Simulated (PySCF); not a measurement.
PySCF input for Ga(H)(Me)(OMe) (C2H7GaO), SMILES C[O][GaH][CH3], PBE0/def2-TZVP. The structure is a stationary point at r2SCAN-D4/def2-SVP. The structure was generated by enumeration; whether it is a known compound was not checked. One conformer was computed; it need not be the lowest.

```python
import numpy as np
from pyscf import gto, scf, dft, lo
from pyscf.data import radii
from pyscf.prop.polarizability import rks as pol

mol = gto.M(
    atom='''
    Ga   -0.36123057   -0.38811696    0.00000000
    H    -1.90404252   -0.12561336   -0.00000001
    C     0.67252588   -2.03933747   -0.00000000
    H     0.43864023   -2.64937775    0.88708621
    H     0.43864023   -2.64937775   -0.88708621
    H     1.74807763   -1.80977725    0.00000000
    O     0.65329024    1.08706997    0.00000000
    C     0.17640589    2.40526769   -0.00000000
    H     0.54383669    2.94934368   -0.89047768
    H     0.54383668    2.94934368    0.89047768
    H    -0.93075380    2.47494330   -0.00000001
    ''',
    basis='def2-TZVP',
    charge=0,
    spin=0,
    symmetry=True,
    max_memory=1600,
    verbose=4,
)
mf = dft.RKS(mol, xc='pbe0').density_fit(auxbasis='def2-universal-jkfit')
mf.grids.level = 3
mf.conv_tol = 1e-10
mf.max_cycle = 100
mf.kernel()
mf.analyze()

# [left out here: the lines that compute and print the populations, bond orders and multipoles]
```

Log of the run:

```
PySCF version 2.14.0

[INPUT] verbose = 4
[INPUT] num. atoms = 11
[INPUT] num. electrons = 58
[INPUT] charge = 0
[INPUT] spin (= nelec alpha-beta = 2S) = 0
[INPUT] symmetry True subgroup None
[INPUT] Mole.unit = angstrom
[INPUT] Symbol           X                Y                Z      unit          X                Y                Z       unit  Magmom
[INPUT]  1 Ga    -0.361230570000  -0.388116960000   0.000000000000 AA   -0.682626845121  -0.733434758699   0.000000000000 Bohr   0.0
[INPUT]  2 H     -1.904042520000  -0.125613360000  -0.000000010000 AA   -3.598118892327  -0.237374847986  -0.000000018897 Bohr   0.0
[INPUT]  3 C      0.672525880000  -2.039337470000   0.000000000000 AA    1.270889724882  -3.853789293863   0.000000000000 Bohr   0.0
[INPUT]  4 H      0.438640230000  -2.649377750000   0.887086210000 AA    0.828909901916  -5.006598348016   1.676349985778 Bohr   0.0
[INPUT]  5 H      0.438640230000  -2.649377750000  -0.887086210000 AA    0.828909901916  -5.006598348016  -1.676349985778 Bohr   0.0
[INPUT]  6 H      1.748077630000  -1.809777250000   0.000000000000 AA    3.303387965179  -3.419983348969   0.000000000000 Bohr   0.0
[INPUT]  7 O      0.653290240000   1.087069970000   0.000000000000 AA    1.234539633451   2.054264521539   0.000000000000 Bohr   0.0
[INPUT]  8 C      0.176405890000   2.405267690000   0.000000000000 AA    0.333358818860   4.545297190365   0.000000000000 Bohr   0.0
[INPUT]  9 H      0.543836690000   2.949343680000  -0.890477680000 AA    1.027702400590   5.573451802417  -1.682758935238 Bohr   0.0
[INPUT] 10 H      0.543836680000   2.949343680000   0.890477680000 AA    1.027702381693   5.573451802417   1.682758935238 Bohr   0.0
[INPUT] 11 H     -0.930753800000   2.474943300000  -0.000000010000 AA   -1.758869771398   4.676965010827  -0.000000018897 Bohr   0.0

nuclear repulsion = 271.280232286633
point group symmetry = Cs
symmetry origin: [ 3.25814839e-10 -4.23559296e-09 -6.51629699e-10]
[...]
MO #133 (A' #89), energy= 2.65219426230908 occ= 0
MO #134 (A' #90), energy= 2.7889116392827 occ= 0
MO #135 (A' #91), energy= 2.81308419759679 occ= 0
MO #136 (A" #45), energy= 2.85861031331298 occ= 0
MO #137 (A' #92), energy= 2.88742761637211 occ= 0
MO #138 (A' #93), energy= 2.98657253637962 occ= 0
MO #139 (A" #46), energy= 3.06491961363304 occ= 0
MO #140 (A" #47), energy= 3.10210304135329 occ= 0
MO #141 (A' #94), energy= 3.14987326680005 occ= 0
MO #142 (A' #95), energy= 3.20108269277918 occ= 0
MO #143 (A' #96), energy= 3.20727411859226 occ= 0
MO #144 (A" #48), energy= 3.26458346030634 occ= 0
MO #145 (A" #49), energy= 3.2985643572744 occ= 0
MO #146 (A' #97), energy= 3.30969408037203 occ= 0
MO #147 (A' #98), energy= 3.31568590720786 occ= 0
MO #148 (A" #50), energy= 3.33418470094172 occ= 0
MO #149 (A" #51), energy= 3.36290138828332 occ= 0
MO #150 (A' #99), energy= 3.40809016923121 occ= 0
MO #151 (A" #52), energy= 3.41060800442219 occ= 0
MO #152 (A' #100), energy= 3.53829894159229 occ= 0
MO #153 (A' #101), energy= 3.55109093051537 occ= 0
MO #154 (A' #102), energy= 3.56634166481914 occ= 0
MO #155 (A" #53), energy= 3.57591275455404 occ= 0
MO #156 (A' #103), energy= 3.59606327846001 occ= 0
MO #157 (A" #54), energy= 3.60057160779684 occ= 0
MO #158 (A' #104), energy= 3.66136337904555 occ= 0
MO #159 (A' #105), energy= 3.91608553292271 occ= 0
MO #160 (A' #106), energy= 4.17507569820384 occ= 0
MO #161 (A" #55), energy= 4.19834298894833 occ= 0
MO #162 (A' #107), energy= 4.237218819568 occ= 0
MO #163 (A" #56), energy= 4.24000371191589 occ= 0
MO #164 (A' #108), energy= 4.33732946361513 occ= 0
MO #165 (A' #109), energy= 4.37865439196675 occ= 0
MO #166 (A' #110), energy= 4.41718963812993 occ= 0
MO #167 (A' #111), energy= 4.53684009364916 occ= 0
MO #168 (A" #57), energy= 5.22004247891357 occ= 0
MO #169 (A' #112), energy= 5.24271979049082 occ= 0
MO #170 (A' #113), energy= 5.40295193837487 occ= 0
MO #171 (A" #58), energy= 5.42346019563219 occ= 0
MO #172 (A' #114), energy= 5.65175012737136 occ= 0
MO #173 (A" #59), energy= 5.80069461241076 occ= 0
MO #174 (A' #115), energy= 5.94724045316384 occ= 0
MO #175 (A' #116), energy= 6.06928584376143 occ= 0
MO #176 (A" #60), energy= 6.53094441277053 occ= 0
MO #177 (A' #117), energy= 6.67181070023211 occ= 0
MO #178 (A" #61), energy= 6.81665094745565 occ= 0
MO #179 (A' #118), energy= 7.03187055967317 occ= 0
MO #180 (A' #119), energy= 7.16284730256136 occ= 0
MO #181 (A' #120), energy= 22.2376734187798 occ= 0
MO #182 (A' #121), energy= 22.4001575247937 occ= 0
MO #183 (A' #122), energy= 43.9019153261242 occ= 0
 ** Mulliken pop on meta-lowdin orthogonal AOs  **
 ** Mulliken pop  **
pop of  0 Ga 1s           1.99997
pop of  0 Ga 2s           1.99964
pop of  0 Ga 3s           1.99705
pop of  0 Ga 4s           0.99532
pop of  0 Ga 5s           0.00576
pop of  0 Ga 6s           0.00079
pop of  0 Ga 2px          1.99996
pop of  0 Ga 2py          1.99996
pop of  0 Ga 2pz          1.99996
pop of  0 Ga 3px          1.99987
pop of  0 Ga 3py          1.99985
pop of  0 Ga 3pz          1.99983
pop of  0 Ga 4px          0.64852
pop of  0 Ga 4py          0.47192
pop of  0 Ga 4pz          0.19006
pop of  0 Ga 5px          0.01091
pop of  0 Ga 5py          0.00762
pop of  0 Ga 5pz          0.00160
pop of  0 Ga 6px          0.00022
pop of  0 Ga 6py          0.00012
pop of  0 Ga 6pz          0.00011
pop of  0 Ga 3dxy         1.99731
pop of  0 Ga 3dyz         1.99924
pop of  0 Ga 3dz^2        1.99718
pop of  0 Ga 3dxz         1.99917
pop of  0 Ga 3dx2-y2      1.99825
pop of  0 Ga 4dxy         0.00262
pop of  0 Ga 4dyz         0.00257
pop of  0 Ga 4dz^2        0.00085
pop of  0 Ga 4dxz         0.00130
pop of  0 Ga 4dx2-y2      0.00297
pop of  0 Ga 5dxy         0.00102
pop of  0 Ga 5dyz         0.00193
pop of  0 Ga 5dz^2        0.00048
pop of  0 Ga 5dxz         0.00110
pop of  0 Ga 5dx2-y2      0.00110
pop of  0 Ga 6dxy         0.00038
pop of  0 Ga 6dyz         0.00031
pop of  0 Ga 6dz^2        0.00008
pop of  0 Ga 6dxz         0.00011
pop of  0 Ga 6dx2-y2      0.00068
pop of  0 Ga 4f-3         0.00035
pop of  0 Ga 4f-2         0.00028
pop of  0 Ga 4f-1         0.00022
pop of  0 Ga 4f+0         0.00048
pop of  0 Ga 4f+1         0.00016
pop of  0 Ga 4f+2         0.00017
pop of  0 Ga 4f+3         0.00081
pop of  1 H 1s            1.08709
pop of  1 H 2s            0.00238
pop of  1 H 3s            0.00078
pop of  1 H 2px           0.00192
pop of  1 H 2py           0.00015
pop of  1 H 2pz           0.00006
pop of  2 C 1s            1.99991
pop of  2 C 2s            1.07683
pop of  2 C 3s            0.00131
pop of  2 C 4s            0.00284
pop of  2 C 5s            0.00022
pop of  2 C 2px           1.16319
pop of  2 C 2py           1.20280
pop of  2 C 2pz           1.12319
pop of  2 C 3px           0.00140
pop of  2 C 3py           0.00156
pop of  2 C 3pz           0.00077
pop of  2 C 4px           0.00031
pop of  2 C 4py           0.00037
pop of  2 C 4pz           0.00011
pop of  2 C 3dxy          0.00057
pop of  2 C 3dyz          0.00072
pop of  2 C 3dz^2         0.00080
pop of  2 C 3dxz          0.00052
pop of  2 C 3dx2-y2       0.00046
pop of  2 C 4dxy          0.00009
pop of  2 C 4dyz          0.00036
pop of  2 C 4dz^2         0.00009
pop of  2 C 4dxz          0.00003
pop of  2 C 4dx2-y2       0.00033
pop of  2 C 4f-3          0.00011
pop of  2 C 4f-2          0.00001
pop of  2 C 4f-1          0.00093
pop of  2 C 4f+0          0.00000
pop of  2 C 4f+1          0.00027
pop of  2 C 4f+2          0.00001
pop of  2 C 4f+3          0.00053
pop of  3 H 1s            0.85964
pop of  3 H 2s            0.00381
pop of  3 H 3s            0.00204
pop of  3 H 2px           0.00011
pop of  3 H 2py           0.00036
pop of  3 H 2pz           0.00042
pop of  4 H 1s            0.85964
pop of  4 H 2s            0.00381
pop of  4 H 3s            0.00204
pop of  4 H 2px           0.00011
pop of  4 H 2py           0.00036
pop of  4 H 2pz           0.00042
pop of  5 H 1s            0.85607
pop of  5 H 2s            0.00463
pop of  5 H 3s            0.00223
pop of  5 H 2px           0.00063
pop of  5 H 2py           0.00017
pop of  5 H 2pz           0.00002
pop of  6 O 1s            1.99996
pop of  6 O 2s            1.63167
pop of  6 O 3s            0.00265
pop of  6 O 4s            0.00058
pop of  6 O 5s            0.00006
pop of  6 O 2px           1.77758
pop of  6 O 2py           1.34346
pop of  6 O 2pz           1.79646
pop of  6 O 3px           0.00548
pop of  6 O 3py           0.00236
pop of  6 O 3pz           0.00500
pop of  6 O 4px           0.00058
pop of  6 O 4py           0.00032
pop of  6 O 4pz           0.00046
pop of  6 O 3dxy          0.00239
pop of  6 O 3dyz          0.00014
pop of  6 O 3dz^2         0.00147
pop of  6 O 3dxz          0.00131
pop of  6 O 3dx2-y2       0.00136
pop of  6 O 4dxy          0.00022
pop of  6 O 4dyz          0.00003
pop of  6 O 4dz^2         0.00018
pop of  6 O 4dxz          0.00012
pop of  6 O 4dx2-y2       0.00005
pop of  6 O 4f-3          0.00012
pop of  6 O 4f-2          0.00000
pop of  6 O 4f-1          0.00015
pop of  6 O 4f+0          0.00009
pop of  6 O 4f+1          0.00005
pop of  6 O 4f+2          0.00005
pop of  6 O 4f+3          0.00024
pop of  7 C 1s            1.99991
pop of  7 C 2s            1.01377
pop of  7 C 3s            0.00308
pop of  7 C 4s            0.00129
pop of  7 C 5s            0.00010
pop of  7 C 2px           1.08952
pop of  7 C 2py           0.84049
pop of  7 C 2pz           1.13589
pop of  7 C 3px           0.00419
pop of  7 C 3py           0.00465
pop of  7 C 3pz           0.00236
pop of  7 C 4px           0.00033
pop of  7 C 4py           0.00077
pop of  7 C 4pz           0.00024
pop of  7 C 3dxy          0.00247
pop of  7 C 3dyz          0.00381
pop of  7 C 3dz^2         0.00156
pop of  7 C 3dxz          0.00074
pop of  7 C 3dx2-y2       0.00267
pop of  7 C 4dxy          0.00018
pop of  7 C 4dyz          0.00003
pop of  7 C 4dz^2         0.00020
pop of  7 C 4dxz          0.00013
pop of  7 C 4dx2-y2       0.00007
pop of  7 C 4f-3          0.00014
pop of  7 C 4f-2          0.00003
pop of  7 C 4f-1          0.00079
pop of  7 C 4f+0          0.00002
pop of  7 C 4f+1          0.00049
pop of  7 C 4f+2          0.00010
pop of  7 C 4f+3          0.00062
pop of  8 H 1s            0.88771
pop of  8 H 2s            0.00437
pop of  8 H 3s            0.00232
pop of  8 H 2px           0.00025
pop of  8 H 2py           0.00025
pop of  8 H 2pz           0.00061
pop of  9 H 1s            0.88771
pop of  9 H 2s            0.00437
pop of  9 H 3s            0.00232
pop of  9 H 2px           0.00025
pop of  9 H 2py           0.00025
pop of  9 H 2pz           0.00061
pop of  10 H 1s           0.90625
pop of  10 H 2s           0.00436
pop of  10 H 3s           0.00223
pop of  10 H 2px          0.00094
pop of  10 H 2py          0.00017
pop of  10 H 2pz          0.00011
 [note: PySCF takes these on meta-Lowdin orbitals]
 ** Mulliken atomic charges  **
charge of    0Ga =      0.65984
charge of    1H =     -0.09238
charge of    2C =     -0.58064
charge of    3H =      0.13362
charge of    4H =      0.13362
charge of    5H =      0.13625
charge of    6O =     -0.57458
charge of    7C =     -0.11061
charge of    8H =      0.10448
charge of    9H =      0.10448
charge of   10H =      0.08594
Dipole moment(X, Y, Z, Debye): -0.75565, -0.72036, -0.00000
Mulliken charges [ 0.4399 -0.0845 -0.5532  0.1458  0.1458  0.1589 -0.3853 -0.1952  0.1132
  0.1132  0.1013] spin [0. 0. 0. 0. 0. 0. 0. 0. 0. 0. 0.]
lowdin charges [ 0.292  -0.0941 -0.509   0.1353  0.1353  0.1383 -0.0037 -0.3993  0.103
  0.103   0.0992] spin [0. 0. 0. 0. 0. 0. 0. 0. 0. 0. 0.]
meta_lowdin charges [ 0.6598 -0.0924 -0.5806  0.1336  0.1336  0.1362 -0.5746 -0.1106  0.1045
  0.1045  0.0859] spin [0. 0. 0. 0. 0. 0. 0. 0. 0. 0. 0.]
IAO charges [ 0.8406 -0.1592 -0.75    0.1621  0.1621  0.1653 -0.6083 -0.1876  0.1326
  0.1326  0.11  ] spin [0. 0. 0. 0. 0. 0. 0. 0. 0. 0. 0.]
bond order Ga1-H2: Mayer 0.934, Wiberg (Lowdin) 0.924
bond order Ga1-C3: Mayer 0.998, Wiberg (Lowdin) 1.206
bond order Ga1-H4: Mayer 0.015, Wiberg (Lowdin) 0.101
bond order C3-H4: Mayer 0.944, Wiberg (Lowdin) 0.902
bond order Ga1-H5: Mayer 0.015, Wiberg (Lowdin) 0.101
bond order C3-H5: Mayer 0.944, Wiberg (Lowdin) 0.902
bond order C3-H6: Mayer 0.948, Wiberg (Lowdin) 0.901
bond order Ga1-O7: Mayer 1.081, Wiberg (Lowdin) 1.403
bond order Ga1-C8: Mayer 0.034, Wiberg (Lowdin) 0.199
bond order O7-C8: Mayer 0.996, Wiberg (Lowdin) 1.608
bond order C8-H9: Mayer 0.969, Wiberg (Lowdin) 0.941
bond order C8-H10: Mayer 0.969, Wiberg (Lowdin) 0.941
bond order C8-H11: Mayer 0.966, Wiberg (Lowdin) 0.929
dipole / D [-0.7556 -0.7204 -0.    ] traceless quadrupole (Buckingham) / D A [[-5.1889 -0.9058 -0.    ]
 [-0.9058  1.9282 -0.    ]
 [-0.     -0.      3.2607]]
ESP charges [ 0.9225 -0.2527 -0.9403  0.2131  0.2131  0.2267 -0.4572 -0.1894  0.1007
  0.1007  0.0628]
Isotropic polarizability 57.4772658831
Polarizability anisotropy 23.6207128356
 [note: both in bohr^3; PySCF takes this anisotropy from the diagonal elements only, leaving out xy = -2.24, so the rotation-invariant value is slightly larger]
```

Self-consistency was reached.
